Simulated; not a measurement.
Input (CCSD(T,core; 1s of Na to Cl frozen)/cc-pwCVTZ):

Input:
```yaml
crystal:
  periodic: [false, false, false]
  atoms:
    - {symbol: Si, position_ang: [-0.11768637, -0.23258415, -0.42092870]}
    - {symbol: Cl, position_ang: [2.20991103, 0.08069754, 0.41486555]}
    - {symbol: Cl, position_ang: [-2.14588497, 0.04289548, 0.01045670]}
    - {symbol: H, position_ang: [0.45605235, 0.93973109, 0.48026969]}
    - {symbol: H, position_ang: [0.10311367, 0.21536551, -1.81774620]}
basis:
  gaussian:
    orbitals: cc-pwCVTZ.json
magnetization: {spin_polarized: true, initial_magnetization: 2}
correlation: {method: ccsd_t, frozen_orbitals: {Cl: 1, H: 0, Si: 1}}
```

From its output:

```
mean field evaluation 1: about -32899.5163 eV, gradient 1.2e1 eV
mean field evaluation 2: about -32899.5220 eV, gradient 1.2e1 eV
mean field evaluation 4: about -32901.1285 eV, gradient 2.7e0 eV
mean field evaluation 8: about -32901.3144 eV, gradient 1.5e-1 eV
mean field evaluation 16: about -32899.5181 eV, gradient 1.2e1 eV
mean field evaluation 32: about -32898.9858 eV, gradient 6.1e0 eV
mean field evaluation 64: about -32899.3287 eV, gradient 6.1e-1 eV
mean field -32901.31526342 eV, -1209.1010346182 hartree, gradient 2.0e-6 eV, S^2 2.023987; 1 other end points of the search recorded, 0 dependent functions left out
determinant -32901.31526342 eV, -1209.1010346182 hartree, with singles and doubles -32937.81957536 eV, -1210.4425433384 hartree
determinant -32899.57426850 eV, -1209.0370542349 hartree, with singles and doubles -32935.88824736 eV, -1210.3715683438 hartree
3 core orbitals not correlated
reference -32901.31526342 eV, -1209.1010346182 hartree; 23, 21 occupied and 179, 181 virtual orbitals, 1193 factors
second order -35.19132516 eV of doubles, -0.00000000 eV of singles
Unfinished report: …
Error: with its amplitudes the run needs 4.23 GiB of memory by its plan, which may be too low or too high, and 2.50 GiB are given
```

The program stopped because the job was given too little memory (2.50 GiB against a planned 4.23 GiB), not because the method failed. The molecule is SiH₂Cl₂ in a triplet state; its ground state is a singlet. The energies "with singles and doubles" come from a few cycles run to choose the reference determinant and are not converged CCSD energies. No CCSD(T) energy was obtained.
